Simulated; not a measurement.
Values are calculated unless marked as measured or tabulated.
Valence configurations of Ds (all share [Rn]). Level of theory: scalar-relativistic Kohn-Sham, PBEsol, spin-polarised, spherical densities, point nucleus; open shells are filled with parallel spins first (spin-orbit coupling, left out, can overturn this in heavy ions) (a radial shooting solver on a logarithmic mesh with Libxc functionals). Energies are relative to 5f14 6d9 7s1; eigenvalues in eV for spin up.

valence               E (eV)  moment (Bohr magnetons)    e(5f)    e(6d)   e(7p)    e(7s)
5f14 6d9 7s1           0.000                        2  -55.581   -6.103       -   -8.597
5f14 6d8.5 7s1.5      -1.155                        2  -56.363   -6.580       -   -8.796
5f14 6d8 7s2          -2.266                        2  -57.170   -7.078       -   -9.005
5f14 6d8 7s1 7p1       4.749                        4  -59.446   -9.357  -2.418  -11.101
5f13 6d9 7s2          51.052                        2  -63.606   -7.745       -   -8.998
5f13 6d9 7s1 7p1      58.590                        4  -65.993  -10.147  -2.382  -11.211
5f14 6d9 7p1           7.831                        2  -57.944   -8.157  -2.207        -
5f13 6d10 7s1         52.642                        2  -61.882   -6.659       -   -8.548
5f14 6d9 7s0.5 7p0.5   3.852                        2  -56.815   -7.191  -1.657   -9.502
5f13.5 6d9.5 7s1      25.742                        2  -58.725   -6.381       -   -8.574

A standard periodic table (an extrapolation for this element) lists [Rn] 5f14 6d9 7s1 as the ground configuration; this level of theory puts 5f14 6d8 7s2 lower, by 2.266 eV. The energies are those of spherical high-spin densities, not of single terms.

Run times: 10 timed runs behind this needed 0.41 to 0.44 s of wall time each (median 0.42 s), on one thread (processor not recorded).
